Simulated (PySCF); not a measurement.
One of the candidates below gave these computed data.

All candidates are C5H9NSSi.

* Dipole: 1.45 D [PBE0/def2-SVPD]
* 13C NMR: chemical shifts (computed TMS as zero) by class: 91.9 (1 C), 75.1 (1 C), 26.6 (1 C), 20.9 (2 C) ppm [GIAO PBE0/pcSseg-1]
* UV, strongest line: among the 8 lowest singlet transitions: S3 at 6.12 eV (203 nm, f = 0.025) [TDDFT PBE0/def2-SVPD]
* NMR, other nuclei: isotropic shieldings of nuclei other than C and H, by class: 224 (1 N), 383 (1 Si), 777 (1 S) ppm [GIAO PBE0/pcSseg-1]
* Rotational structure: rotational constants A, B, C: 2.649, 0.746, 0.659 GHz [GFN2-xTB]
* Triplet: lowest triplet excitation (Tamm–Dancoff): 5.27 eV [TDA PBE0/def2-SVPD]

The electronic properties come from PySCF, for the isolated species, density fitting. Levels stand in brackets. Isolated species at its GFN2-xTB geometry (one conformer only). NMR values are class means; diastereotopic atoms form classes of their own.

**Question.** Which candidate is it?
A. `CSc1ccn([SiH3])c1`
B. `[SiH3]CCc1nccs1`
C. `N#C[C@H]1CC[SiH2]SC1`
D. `C#CC1(N[SiH2]S)CC1`

**Answer.** D. It is `C#CC1(N[SiH2]S)CC1`. Numbering: `[CH:1]#[C:2][C:3]1([NH:4][SiH2:5][SH:6])[CH2:7][CH2:8]1`. Its formula, C5H9NSSi, gives 3 degrees of unsaturation: 1 ring and 2 π bonds in the structure found. 5 carbons fall into 4 classes; from least to most shielded: alkyne carbon [C2] (91.9 ppm), terminal alkyne carbon [C1] (75.1 ppm), ring sp3 carbon bound to nitrogen [C3] (26.6 ppm), three-membered-ring carbon [C7/C8] (20.9 ppm, 2 C, up to 4.9 ppm apart in this geometry). The other shieldings belong to: 224 ppm, silicon-bound nitrogen [N4]; 383 ppm, SiH2 silicon [Si5]; 777 ppm, sulfur bonded to Si and H [S6]. The optimised geometry has point group C1 and is an asymmetric top.

The others, at the same levels:
- `N#C[C@H]1CC[SiH2]SC1` fails: it has 5 carbon classes against 4; its computed 13C shifts are 126.0 (1 C), 34.6 (1 C), 34.1 (1 C), 32.5 (1 C), 13.4 (1 C) ppm and smallest rotational constant is 0.765 GHz (against 0.659 GHz).
- `CSc1ccn([SiH3])c1` fails: it has 5 carbon classes against 4; its computed 13C shifts are 131.1 (1 C), 129.1 (1 C), 119.9 (1 C), 117.8 (1 C), 19.8 (1 C) ppm and rotational constant A is 3.492 GHz (against 2.649 GHz).
- `[SiH3]CCc1nccs1` fails: it has 5 carbon classes against 4; its computed 13C shifts are 179.8 (1 C), 142.6 (1 C), 127.6 (1 C), 33.5 (1 C), 9.5 (1 C) ppm, rotational constant A is 3.147 GHz (against 2.649 GHz) and smallest rotational constant is 0.766 GHz (against 0.659 GHz).

Each candidate is one conformer, not necessarily the lowest. Dipoles, sizes and rotational constants follow the conformer. The torsions of the flexible species, by atom-mapped SMILES:
- `[CH:1]#[C:2][C:3]1([NH:4][SiH2:5][SH:6])[CH2:7][CH2:8]1`: C2–C3–N4–Si5 -92°, C3–N4–Si5–S6 172°, H–S6–Si5–N4 175°
- `[CH3:1][S:2][c:3]1[cH:4][cH:5][n:6]([SiH3:7])[cH:8]1`: C1–S2–C3–C4 171°
- `[SiH3:1][CH2:2][CH2:3][c:4]1[n:5][cH:6][cH:7][s:8]1`: Si1–C2–C3–C4 -52°, C2–C3–C4–N5 26°

The conformers of `N#C[C@H]1CC[SiH2]SC1` aren't listed.

Run times: 8 timed runs behind this (inputs of 17 atoms) took 18 s to 1.8 min of wall time each (median 55 s), on one thread of various AMD EPYC and Arm Neoverse processors. For example: PBE0/pcSseg-1 NMR shielding (4 runs), 18 to 63 s each; TDDFT PBE0/def2-SVPD, 1.8 min. This isn't a like-for-like benchmark. The hosts were shared with other jobs.
